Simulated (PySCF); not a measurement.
CH3BBrClO, SMILES O(C)B(Br)Cl. Atoms are numbered in the order given.

```xyz
8

B     -0.2286    -0.5684     0.1180
Cl    -0.5875    -1.2402     1.7075
Br     0.4820     1.2381    -0.0007
O     -0.4562    -1.3212    -0.9541
C     -0.2484    -1.0043    -2.3203
H      0.4646    -1.7280    -2.7423
H     -1.2074    -1.1008    -2.8503
H      0.1428     0.0158    -2.4471
```
Charge 0, spin multiplicity 1.

Geometry optimised at B3LYP-D3(BJ)/def2-SVP. One conformer was computed; it need not be the lowest.

Calculation: PySCF with PBE/def2-TZVP.

ESP charges are fitted to the potential on shells at 1.4 to 2.0 van der Waals radii. Atomic charges (e):

```json
[
 {"atom": "B1", "ESP fit": "0.20", "IAO": "0.19", "Löwdin": "-1.49", "meta-Löwdin": "0.20"},
 {"atom": "Cl2", "ESP fit": "-0.10", "IAO": "-0.06", "Löwdin": "0.58", "meta-Löwdin": "-0.06"},
 {"atom": "Br3", "ESP fit": "-0.10", "IAO": "-0.06", "Löwdin": "0.47", "meta-Löwdin": "-0.09"},
 {"atom": "O4", "ESP fit": "-0.19", "IAO": "-0.32", "Löwdin": "0.39", "meta-Löwdin": "-0.30"},
 {"atom": "C5", "ESP fit": "-0.10", "IAO": "-0.22", "Löwdin": "-0.30", "meta-Löwdin": "-0.14"},
 {"atom": "H6", "ESP fit": "0.11", "IAO": "0.16", "Löwdin": "0.12", "meta-Löwdin": "0.13"},
 {"atom": "H7", "ESP fit": "0.11", "IAO": "0.16", "Löwdin": "0.12", "meta-Löwdin": "0.13"},
 {"atom": "H8", "ESP fit": "0.07", "IAO": "0.15", "Löwdin": "0.11", "meta-Löwdin": "0.12"}
]
```

Problem. Give the Mayer and Wiberg (Löwdin basis) orders of the bonds. (The exact figures need the calculation; the answer reports its results.)

Solution. 
```tsv
bond	Mayer	Wiberg
B1–Cl2	1.28	2.15
B1–Br3	1.21	1.99
B1–O4	1.44	2.01
O4–C5	0.90	1.37
C5–H6	0.96	0.93
C5–H7	0.96	0.93
C5–H8	0.95	0.92
```
